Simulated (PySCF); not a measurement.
Compound: PhOCH2F, C7H7FO.
SMILES: `O(c1ccccc1)CF`

Computed with TDDFT B3LYP/def2-SVPD, vertical, gas phase, core orbitals frozen in the response (PySCF). Isolated species at its PBE0-D3(BJ)/def2-SVP geometry (one conformer only). Torsions of this conformer, `[F:1][CH2:2][O:3][c:4]1[cH:5][cH:6][cH:7][cH:8][cH:9]1`: F1–C2–O3–C4 -77°, C2–O3–C4–C5 22°.

Broadening: Gaussians 0.4 eV wide at half height, area fixed by f = 4.319×10⁻⁹ ∫ε dν̃. The width is an assumption, not a result. The curve ends short of the highest state used, and states not computed would add to its high-energy end.

```json
{"λ (nm)": "181.6", "ε (L mol⁻¹ cm⁻¹)": "65476"}
{"λ (nm)": "183.6", "ε (L mol⁻¹ cm⁻¹)": "60502"}
{"λ (nm)": "185.7", "ε (L mol⁻¹ cm⁻¹)": "46731"}
{"λ (nm)": "187.8", "ε (L mol⁻¹ cm⁻¹)": "30631"}
{"λ (nm)": "189.8", "ε (L mol⁻¹ cm⁻¹)": "17981"}
{"λ (nm)": "191.9", "ε (L mol⁻¹ cm⁻¹)": "9316"}
{"λ (nm)": "194.0", "ε (L mol⁻¹ cm⁻¹)": "4652"}
{"λ (nm)": "196.0", "ε (L mol⁻¹ cm⁻¹)": "2520"}
{"λ (nm)": "198.1", "ε (L mol⁻¹ cm⁻¹)": "1563"}
{"λ (nm)": "200.2", "ε (L mol⁻¹ cm⁻¹)": "1335"}
{"λ (nm)": "202.2", "ε (L mol⁻¹ cm⁻¹)": "1589"}
{"λ (nm)": "204.3", "ε (L mol⁻¹ cm⁻¹)": "2222"}
{"λ (nm)": "206.4", "ε (L mol⁻¹ cm⁻¹)": "3041"}
{"λ (nm)": "208.4", "ε (L mol⁻¹ cm⁻¹)": "3750"}
{"λ (nm)": "210.5", "ε (L mol⁻¹ cm⁻¹)": "4173"}
{"λ (nm)": "212.6", "ε (L mol⁻¹ cm⁻¹)": "4133"}
{"λ (nm)": "214.6", "ε (L mol⁻¹ cm⁻¹)": "3689"}
{"λ (nm)": "216.7", "ε (L mol⁻¹ cm⁻¹)": "2953"}
{"λ (nm)": "218.8", "ε (L mol⁻¹ cm⁻¹)": "2147"}
{"λ (nm)": "220.8", "ε (L mol⁻¹ cm⁻¹)": "1472"}
{"λ (nm)": "222.9", "ε (L mol⁻¹ cm⁻¹)": "953"}
{"λ (nm)": "225.0", "ε (L mol⁻¹ cm⁻¹)": "650"}
{"λ (nm)": "227.0", "ε (L mol⁻¹ cm⁻¹)": "540"}
{"λ (nm)": "229.1", "ε (L mol⁻¹ cm⁻¹)": "566"}
{"λ (nm)": "231.2", "ε (L mol⁻¹ cm⁻¹)": "684"}
{"λ (nm)": "233.2", "ε (L mol⁻¹ cm⁻¹)": "831"}
{"λ (nm)": "235.3", "ε (L mol⁻¹ cm⁻¹)": "974"}
{"λ (nm)": "237.4", "ε (L mol⁻¹ cm⁻¹)": "1070"}
{"λ (nm)": "239.4", "ε (L mol⁻¹ cm⁻¹)": "1094"}
{"λ (nm)": "241.5", "ε (L mol⁻¹ cm⁻¹)": "1047"}
{"λ (nm)": "243.6", "ε (L mol⁻¹ cm⁻¹)": "936"}
{"λ (nm)": "245.6", "ε (L mol⁻¹ cm⁻¹)": "793"}
{"λ (nm)": "247.7", "ε (L mol⁻¹ cm⁻¹)": "628"}
{"λ (nm)": "249.8", "ε (L mol⁻¹ cm⁻¹)": "469"}
{"λ (nm)": "251.8", "ε (L mol⁻¹ cm⁻¹)": "337"}
{"λ (nm)": "253.9", "ε (L mol⁻¹ cm⁻¹)": "227"}
{"λ (nm)": "256.0", "ε (L mol⁻¹ cm⁻¹)": "145"}
{"λ (nm)": "258.0", "ε (L mol⁻¹ cm⁻¹)": "91"}
{"λ (nm)": "260.1", "ε (L mol⁻¹ cm⁻¹)": "53"}
{"λ (nm)": "262.2", "ε (L mol⁻¹ cm⁻¹)": "30"}
{"λ (nm)": "264.2", "ε (L mol⁻¹ cm⁻¹)": "17"}
{"λ (nm)": "266.3", "ε (L mol⁻¹ cm⁻¹)": "9"}
{"λ (nm)": "268.4", "ε (L mol⁻¹ cm⁻¹)": "4"}
{"λ (nm)": "270.4", "ε (L mol⁻¹ cm⁻¹)": "2"}
```

Task: Where are the band maxima, and which computed states make them?

Result: 239 nm (5.18 eV), ε about 1100, made up of S1 (100%); 211 nm (5.87 eV), ε about 4200, made up of S2 (100%); 182 nm (6.83 eV), ε about 65000, made up of S4 (23%), S5 (36%) and S6 (37%) (ε in L mol⁻¹ cm⁻¹; maxima over ε = 5, shares over 10%). The states used: S1 5.18 eV (f 0.016); S2 5.86 eV (f 0.062); S3 6.42 eV (f 0.021); S4 6.76 eV (f 0.241); S5 6.80 eV (f 0.348); S6 6.86 eV (f 0.364); S7 6.99 eV (f 0.050); S8 7.04 eV (f 0.031); S9 7.36 eV (f 0.010); S10 7.43 eV (f 0.0065).

Task: Coming from long wavelengths, where does ε first pass 100 L mol⁻¹ cm⁻¹?

Result: At about 258 nm (4.81 eV), 0.37 eV below S1.

Task: On this curve, what absorbance would a 10⁻⁵ mol/L sample give at 254 nm over a 1 cm path?

Result: 254 nm is 4.881 eV, where ε is about 220 L mol⁻¹ cm⁻¹, so A = ε c l ≈ 0.0022 (Beer–Lambert, with the gas-phase spectrum and the assumed width).

Task: What would ε be at 6.83 eV, the highest of these maxima, with half the width (0.2 eV)?

Result: About 115000 L mol⁻¹ cm⁻¹ against 65500, a factor of about 1.8; a lone state at its own centre would give exactly 2.

All these states lie below the vertical ionisation energy of 8.73 eV (ΔSCF).

Time and hardware: the TDDFT B3LYP/def2-SVPD run behind this (16 atoms in its input) needed 2 min of wall time on one thread (processor not recorded).
